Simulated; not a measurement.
The numbers below are computed, except where a source is named.
The selenium ion Se+, 33 electrons, occupied as [Ar] 3d10 4s2 4p3.

Level of theory: scalar-relativistic Kohn-Sham, PBE, spin-unpolarised, spherical densities, point nucleus (a radial shooting solver on a logarithmic mesh with Libxc functionals).

Energy parts (hartree):
| part | energy |
|---|---|
| total | -2429.56496 |
| kinetic | 2479.23334 |
| electron-nucleus | -5844.83488 |
| Hartree | 1023.54389 |
| exchange-correlation | -87.50732 |

Orbitals (lengths in bohr, moments of r in powers of bohr):
orbital  occ.  eigenvalue (hartree)   <1/r>
1s          2             -459.9463   34.56
2s          2             -59.45124   7.632
2p          6             -52.33751   7.474
3s          2              -8.23244   2.488
3p          6              -6.00783   2.336
3d         10              -2.33760   2.032
4s          2              -0.98705  0.7572
4p          3              -0.56619  0.6161

The highest occupied level is 4p at -15.407 eV. For comparison, the ionisation energy in NIST's Atomic Spectra Database is 21.20 eV (measured). In exact Kohn-Sham theory the highest level is minus the ionisation energy, but local and semilocal functionals leave it too shallow, through self-interaction and a potential that decays too fast; potentials with the right tail come closer. Summed over all electrons, <r^2> = 31.06 bohr^2, which gives a Langevin (diamagnetic) susceptibility term of -24.6 x 10^-6 cm^3/mol.

Beside tabulated values, note that spin-unpolarised runs miss the spin-polarisation part of the exchange energy of open shells.

Timing: the calculation behind this took 0.12 s (wall time) on one thread (processor not recorded).
